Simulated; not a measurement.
The numbers below are computed, except where a source is named.
The silicon ion Si3+, configuration [Ne] 3s1. Level of theory: scalar-relativistic Kohn-Sham, AM05, spin-polarised, spherical densities, finite nucleus; open shells are filled with parallel spins first; Fermi nuclear charge, rms radius 3.1224 fm (a radial shooting solver on a logarithmic mesh with Libxc functionals).

Local quantities along the radius. ELF = 1/(1 + alpha^2) is the electron localisation function; alpha = (tau - tau_W)/tau_unif compares the Pauli kinetic energy density with that of the uniform gas (summed over spins); s = |grad rho|/(2 (3 pi^2)^(1/3) rho^(4/3)) is the reduced gradient; r v_xc is r times the local exchange-correlation potential of spin up (hartree bohr). tau is taken from the large components.

r (bohr),ELF,alpha,s,r v_xc
0.005179,1.000,0.009113,0.4176,-0.06216
0.006637,1.000,0.009559,0.4173,-0.07803
0.008437,1.000,0.01018,0.4197,-0.09705
0.01081,1.000,0.01110,0.4252,-0.1212
0.01385,1.000,0.01243,0.4342,-0.1505
0.01775,1.000,0.01441,0.4474,-0.1857
0.02257,1.000,0.01732,0.4653,-0.2254
0.02892,1.000,0.02212,0.4908,-0.2723
0.03706,0.999,0.03031,0.5257,-0.3238
0.04712,0.998,0.04476,0.5717,-0.3757
0.06038,0.994,0.07472,0.6364,-0.4274
0.07737,0.980,0.1426,0.7228,-0.4706
0.09836,0.915,0.3050,0.8235,-0.4970
0.126,0.650,0.7342,0.9062,-0.5034
0.1615,0.290,1.565,0.8356,-0.4964
0.207,0.215,1.913,0.5293,-0.5306
0.2631,0.407,1.206,0.3118,-0.6316
0.3372,0.713,0.6351,0.3271,-0.7382
0.4321,0.846,0.4274,0.4571,-0.8255
0.5493,0.868,0.3901,0.6453,-0.8547
0.7039,0.804,0.4935,0.9395,-0.8000
0.902,0.488,1.024,1.375,-0.6694
1.147,0.136,2.521,1.624,-0.5505
1.469,0.311,1.489,1.147,-0.5983
1.883,0.935,0.2630,1.285,-0.6423
2.413,0.998,0.04471,2.293,-0.5273
3.068,1.000,0.009317,4.573,-0.3758
3.931,1.000,0.002029,11.18,-0.2553
5.037,1.000,0.0004530,35.65,-0.1660

On this mesh the ELF has minima near r = 0.21, 1.1 bohr, which separate the shells, and maxima near 0.55 (0.87).

Cost: the run behind this took 0.1 s on one thread (processor not recorded).
